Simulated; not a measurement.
Reactions of `C[O][SnH2][NH2]`.

Gas-phase electronic energies from the program, PBE0-D4/def2-TZVP geometries. CBS: MP2 limit from def2 TZ/QZ plus the TZ coupled-cluster correction, frozen cores. This one scheme is used for every species, atoms too. DFT in def2-TZVPP. No spin–orbit coupling; open shells (•) take unrestricted orbitals. def2 core potentials past Kr. For Br, Sn outer-core shells are correlated without core-valence functions, so the limit isn't a true one: a few kJ/mol of doubt a bond, and 10 to 20 or more in all where bonds break to atoms. Scalar relativity is left out up to krypton. One conformer a species, not always the lowest.

| reaction | ωB97X-V (kJ/mol) | CCSD/CBS(def2) (kJ/mol) | CCSD(T)/CBS(def2) (kJ/mol) |
| --- | --- | --- | --- |
| `C[O][SnH2][NH2]` + H–F → `C[O][SnH2][F]` + NH₃ | -71 | -63 | -61 |
| `C[O][SnH2][NH2]` + HCl → `[NH2][SnH2][Cl]` + CH₃OH | -80 | -79 | -76 |
| `C[O][SnH2][NH2]` + H–F → `[NH2][SnH2][F]` + CH₃OH | -52 | -43 | -40 |
| `C[O][SnH2][NH2]` → `[CH2]` (triplet) + `[NH2][SnH2][OH]` | 397 | 371 | 382 |
| `C[O][SnH2][NH2]` + HBr → `[NH2][SnH2][Br]` + CH₃OH | -84 | -87 | -84 |
| `C[O][SnH2][NH2]` + CH₃SH → `C[O][SnH2][S]C` + NH₃ | -57 | -60 | -62 |
| `C[O][SnH2][NH2]` + H• → `C[O][SnH][NH2]`• + H₂ | -127 | -131 | -132 |
| `C[O][SnH2][NH2]` + `[CH3]`• → `C[O][SnH][NH2]`• + CH₄ | -147 | -138 | -143 |
| `C[O][SnH2][NH2]` + `CCCCCCCO` → `CCCCCCCCO` + `[NH2][SnH2][OH]` | -49 | -54 | -54 |
| `C[O][SnH2][NH2]` + `CPC` → `CP(C)C` + `[NH2][SnH2][OH]` | -73 | -79 | -80 |

Largest T1 diagnostic: 0.018, for `C[O][SnH][NH2]`•.

Wall times of runs on species here (2 to 27 atoms): PBE0-D4/def2-TZVPP single point (22 runs), 0.05 to 12 s each on 2 to 5 threads, plus one NVIDIA H100 GPU for 3 of the runs; PBE0-D4/def2-TZVP relaxation (22 runs), 0.15 to 73 s each on 2 to 5 threads, plus one NVIDIA H100 GPU for 4 of the runs. They ran on various AMD EPYC, Arm Neoverse and Intel Xeon processors (where recorded). Some hosts and some GPUs were shared, so the times are rough. The program was a development build.
